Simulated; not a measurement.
Gas-phase electronic energies from the program, PBE0-D4/def2-TZVP geometries. CBS: MP2 limit from def2 TZ/QZ plus the TZ coupled-cluster correction, frozen cores. DFT in def2-TZVPP. Elements past krypton have def2 core potentials. For I, Sn outer-core shells are correlated without core-valence functions, which leaves a few kJ/mol of doubt a bond. Each species was taken in one conformer, which may not be the lowest.

Consider the ligand exchange at the Sn–N bond: `CC(C)(C)[NH][Sn]([Cl])([Cl])[Cl]` + HI → `[Cl][Sn]([Cl])([Cl])[I]` + `CC(C)(C)N`.

`CC(C)(C)[NH][Sn]([Cl])([Cl])[Cl]`:

Z-matrix (Å, degrees):
```
C
C 1 1.521
H 1 1.091 2 110.4
H 1 1.092 2 111.0 3 -120.4
H 1 1.096 2 111.5 3 118.4
C 2 1.527 1 110.2 3 -61.9
C 2 1.527 1 109.7 3 59.3
N 2 1.470 1 108.6 3 175.5
H 6 1.093 2 110.9 1 -58.9
H 6 1.094 2 110.6 1 -179.0
H 6 1.093 2 111.0 1 61.3
H 7 1.091 2 110.5 1 58.1
H 7 1.093 2 110.7 1 178.0
H 7 1.093 2 110.6 1 -62.5
Sn 8 1.990 2 123.3 1 43.3
H 8 1.014 2 111.7 1 178.0
Cl 15 2.317 8 117.5 2 37.7
Cl 15 2.300 8 111.6 2 -84.1
Cl 15 2.304 8 105.8 2 158.4
```

HI:

```xyz
2

I     0.607    0.513   -0.132
H    -0.607   -0.513    0.132
```

`[Cl][Sn]([Cl])([Cl])[I]`:

Z-matrix (Å, degrees):
```
Sn
Cl 1 2.297
Cl 1 2.297 2 107.9
I 1 2.635 2 111.0 3 121.8
Cl 1 2.297 2 107.9 3 -116.5
```

`CC(C)(C)N`:

```xyz
16

C    -1.408    0.448   -0.315
C     0.043    0.125    0.013
C     0.801   -0.219   -1.263
C     0.103   -1.056    0.984
N     0.648    1.336    0.570
H    -1.461    1.290   -1.009
H    -1.960    0.719    0.590
H    -1.909   -0.412   -0.766
H     1.851   -0.433   -1.045
H     0.763    0.618   -1.963
H     0.374   -1.101   -1.745
H     1.140   -1.294    1.239
H    -0.352   -1.955    0.556
H    -0.428   -0.820    1.911
H     1.617    1.160    0.812
H     0.177    1.595    1.430
```

| level | ΔE (kJ/mol) | difference from CCSD(T)/CBS |
| --- | --- | --- |
| LDA (SPW92) | -84.5 | 3.7 |
| BLYP-D4 | -87.0 | 1.2 |
| r2SCAN-D4 | -91.4 | -3.2 |
| PBE0-D4 | -95.2 | -7.0 |
| BLYP | -104.3 | -16.1 |
| HF/def2-SVP | -109.2 | -21.0 |
| CCSD(T)/def2-SVP | -77.7 | 10.5 |
| SCS-MP2/def2-TZVPP | -81.8 | 6.4 |
| SCS-MP2/def2-QZVPP | -89.3 | -1.1 |
| HF/CBS(def2) | -114.1 | -25.9 |
| CCSD(T)/CBS | -88.2 | 0 |

Largest T1 diagnostic among the species: 0.011.

From PBE to PBE0 (25 % exact exchange), in def2-TZVPP and without D4, ΔE moves by −3.1 kJ/mol. Leaving LDA and LC-ωPBE aside and taking each functional with its dispersion term where it has one, the values, not all of them listed here, spread over 11.2 kJ/mol, from BHLYP-D4 to B97M-V. LDA lies +16.3 kJ/mol from PBE without D4.

CCSD(T)/CBS has its own doubt, a few kJ/mol and more with outer-core shells, so smaller differences from it don't rank the levels.

Wall-clock times of runs on species here (2 to 19 atoms): CCSD(T)/def2-QZVPP single point, 2.6 s on 2 threads; PBE0-D4/def2-TZVPP single point (4 runs), 0.35 to 6.5 s each on 2 to 6 threads, plus one NVIDIA H100 GPU for one of the runs; BHLYP-D4/def2-TZVPP single point (4 runs), 0.35 to 6 s each on 2 to 6 threads, plus one NVIDIA H100 GPU for one of the runs; B97M-V/def2-TZVPP single point (4 runs), 0.9 to 14 s each on 2 to 6 threads, plus one NVIDIA H100 GPU for one of the runs; PBE0-D4/def2-TZVP relaxation (4 runs), 2 to 34 s each on 2 to 6 threads, plus one NVIDIA H100 GPU for one of the runs; PBE0-D4/def2-TZVP vibrational analysis (3 runs), 3.6 s to 5.1 min each on 2 to 4 threads. The processor was Arm Neoverse V1 (where recorded). Some hosts and some GPUs were shared with other jobs. The program was a development build.
